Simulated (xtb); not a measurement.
C6H15In (triethylindium), neutral singlet, at the pyramidal GFN2-xTB geometry of its anion, not relaxed for the neutral molecule, which shapes the gap and dipole moment (such geometries of metal compounds can be far from the true shape).

Input for xtb:
```
$ xtb mol.xyz --gfn 1 --chrg 0 --uhf 0 --json

# file mol.xyz
22

In    -0.07065868    -0.28255399    -0.43064469
C      2.28940454     0.15842721    -0.18963496
C      2.71834829     1.55700315    -0.60648389
H      2.90729361    -0.58386541    -0.71491892
H      2.48479337     0.02461255     0.88335342
H      2.12744309     2.30561492    -0.07743282
H      2.56420246     1.70635547    -1.67748929
H      3.78033568     1.76030890    -0.39449065
C     -0.36752150    -2.08962174     1.13625163
C     -1.80343851    -2.55773686     1.32155823
H      0.00756375    -1.69192851     2.08945133
H      0.26706537    -2.95133516     0.88573584
H     -2.18829143    -3.00032944     0.40003292
H     -2.44577339    -1.71401750     1.57837936
H     -1.90896480    -3.31084094     2.11852524
C     -1.09562746     1.56104711     0.74096650
C     -1.32741696     2.83539273    -0.05857603
H     -0.41164016     1.77491073     1.57412573
H     -2.04540831     1.23932357     1.19057397
H     -2.03842336     2.65916383    -0.86887141
H     -0.39449223     3.18192927    -0.50606841
H     -1.72591875     3.65817345     0.55619506
```

Task: What does this run give for the total energy, partial charges in atom order, HOMO-LUMO gap, dipole moment?

Result: 
```
Quantity                                                                                                                                                                                                                                          Value
-----------------------------  ------------------------------------------------------------------------------------------------------------------------------------------------------------------------------------------------------------------------
total energy                                                                                                                                                                                                                                -22.2174 Eh
partial charges in atom order  In1 0.42, C2 -0.16, C3 -0.07, H4 0.02, H5 0.03, H6 0.02, H7 0.01, H8 0.02, C9 -0.16, C10 -0.07, H11 0.03, H12 0.02, H13 0.01, H14 0.02, H15 0.02, C16 -0.16, C17 -0.07, H18 0.03, H19 0.02, H20 0.01, H21 0.01, H22 0.02
HOMO-LUMO gap                                                                                                                                                                                                                                   1.94 eV
dipole moment                                                                                                                                                                                                                                    1.85 D
```
